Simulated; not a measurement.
The numbers below are computed, except where a source is named.
Neutral xenon, configuration [Kr] 4d9 5s2 5p6 6s1 (not the ground configuration). Level of theory: non-relativistic Kohn-Sham, r2SCAN, spin-polarised, spherical densities, point nucleus; open shells are filled with parallel spins first (spin-orbit coupling, left out, can overturn this in heavy ions); meta-GGA in the generalised Kohn-Sham scheme; relativity is left out, which matters for an element this heavy (a radial shooting solver on a logarithmic mesh with Libxc functionals).

X-ray form factor f0, the Fourier transform of the density (f0(0) = 54):

| sin(theta)/lambda (1/angstrom) | f0 (electrons) |
|---|---|
| 0.05 | 52.504 |
| 0.1 | 49.476 |
| 0.15 | 46.090 |
| 0.2 | 42.669 |
| 0.25 | 39.522 |
| 0.3 | 36.780 |
| 0.4 | 32.278 |
| 0.5 | 28.536 |
| 0.6 | 25.305 |
| 0.8 | 20.440 |
| 1 | 17.358 |
| 1.25 | 14.625 |
| 1.5 | 12.212 |
| 2 | 8.277 |

Time and hardware: the run behind this took 0.15 s (wall time) on one thread (processor not recorded).
